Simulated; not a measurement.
Program: an electronic-structure code. Geometries: PBE0-D4/def2-TZVP. ΔE: electronic, gas phase. CCSD(T)/CBS is the MP2 limit (def2-TZVPP, def2-QZVPP) plus CCSD(T) − MP2 in def2-TZVPP, frozen cores. DFT in def2-TZVPP. B3LYP here is the variant with VWN-RPA as its local correlation; programs differ in this. For Ge outer-core shells are correlated without core-valence functions, which leaves a few kJ/mol of doubt a bond. Scalar relativity is left out up to krypton. One conformer a species, not always the lowest.

`OC[SiH2][SiH3]` + `C#C[O][GeH2][SiH3]` → `C#C[SiH2]CO` + `[SiH3][O][GeH2][SiH3]`  (redistribution)

```csv
level,ΔE (kcal/mol)
PBE-D4,-40.8
B3LYP-D4,-48.7
ωB97M-V,-50.9
B2PLYP,-52.1
B3LYP,-49.2
HF/def2-TZVPP,-57.6
SCS-MP2/def2-QZVPP,-56.8
CCSD/CBS(def2),-54.3
```

(1) What does CCSD(T)/CBS give? (Best estimate.)

Largest T1 diagnostic among the species: 0.013.

## Answers

(1) The calculation gave: -53.3 kcal/mol. The listed levels differ from it by 12.5, 4.6, 2.4, 1.2, 4.1, -4.3, -3.5, -1.0 kcal/mol.

From PBE to PBE0 (25 % exact exchange), in def2-TZVPP and without D4, ΔE moves by −3.1 kcal/mol. In def2-TZVPP, CCSD(T) changes the Hartree–Fock value by +5.2 kcal/mol (the triples alone add +1.0 kcal/mol) and MP2 changes it by +2.3 kcal/mol.

CCSD(T)/CBS has its own doubt, a few kJ/mol and more with outer-core shells, so smaller differences from it don't rank the levels.

Wall-clock times of runs on species here (11 to 12 atoms): PBE-D4/def2-TZVPP single point (4 runs), 2.4 to 3.2 s each; B97M-V/def2-TZVPP single point (2 runs), 4.7 to 12 s each; MP2/def2-QZVPP single point (4 runs), 22 to 34 s each; PBE0-D4/def2-TZVP vibrational analysis (2 runs), 2.9 to 4 min each. They ran on 4 threads of various AMD EPYC and Arm Neoverse processors (where recorded). Some hosts were shared, and the program was a development build.
